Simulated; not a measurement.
Consider the ligand exchange at a B–C bond: `CB[SiH2]N` + NH₃ → `NB[SiH2]N` + CH₄.

Program: an electronic-structure code. Geometries: PBE0-D4/def2-TZVP. ΔE: electronic, gas phase. CBS: MP2 limit from def2 TZ/QZ plus the TZ coupled-cluster correction, frozen cores. This one scheme is used for every species. One conformer a species, not always the lowest.

`CB[SiH2]N`:

Cartesian coordinates in Å:
```
C -1.126 1.703 0.589
B 0.120 0.793 0.405
Si 0.028 -1.010 -0.485
N 1.502 -1.887 -0.284
H -2.097 1.250 0.384
H -0.995 2.543 -0.112
H -1.145 2.175 1.577
H 1.183 1.235 0.757
H -0.370 -0.758 -1.914
H -1.078 -1.842 0.074
H 1.605 -2.816 -0.662
H 2.374 -1.386 -0.328
```

NH₃:

```xyz
4

N    -0.080    0.241   -0.121
H     0.615   -0.243   -0.675
H     0.324    0.397    0.794
H    -0.859   -0.395    0.002
```

`NB[SiH2]N`:

```xyz
11

N    -1.166   -1.503   -0.974
B    -0.537   -0.992    0.152
Si    0.876    0.443   -0.032
N     0.643    1.889    0.901
H    -1.871   -2.222   -0.941
H    -0.954   -1.198   -1.911
H    -0.879   -1.433    1.216
H     2.207   -0.090    0.384
H     0.979    0.842   -1.473
H    -0.228    2.389    0.812
H     0.931    1.873    1.867
```

CH₄:

```xyz
5

C     0.000    0.000    0.000
H     0.233   -0.919    0.537
H     0.917    0.564   -0.169
H    -0.692    0.600    0.590
H    -0.457   -0.245   -0.958
```

| species | CCSD(T)/CBS(def2) energy (Eh) |
| --- | --- |
| `CB[SiH2]N` | -411.44603 |
| NH₃ | -56.50880 |
| `NB[SiH2]N` | -427.54638 |
| CH₄ | -40.46206 |

(1) Work out ΔE.

Largest T1 diagnostic among the species: 0.013.

Results:

(1) ΔE = (-427.54638) + (-40.46206) − (-411.44603) − (-56.50880) = -0.05361 Eh = -140.8 kJ/mol.

At CCSD(T), def2-SVP lies −19.7 kJ/mol from the extrapolated value and def2-TZVPP −2.7 kJ/mol. From BLYP to BHLYP (50 % exact exchange), in def2-TZVPP and without D4, ΔE moves by +3.7 kJ/mol. In def2-TZVPP, CCSD(T) changes the Hartree–Fock value by −5.2 kJ/mol (the triples alone add −2.2 kJ/mol) and MP2 changes it by −7.1 kJ/mol.

Wall-clock times of runs on species here (4 to 12 atoms): PBE0-D4/def2-TZVPP single point (4 runs), 0.25 to 4.1 s each; CCSD(T)/def2-SVP single point (4 runs), 0.2 to 5.5 s each; PBE0-D4/def2-TZVP relaxation (4 runs), 0.85 s to 2.5 min each; PBE0-D4/def2-TZVP vibrational analysis (4 runs), 1.7 s to 3.1 min each; CCSD(T)/def2-TZVPP single point (4 runs), 0.55 s to 9.4 min each. They ran on 2 threads of AMD EPYC 7R13 or Arm Neoverse V2 (where recorded). Some hosts were shared, and the program was a development build.
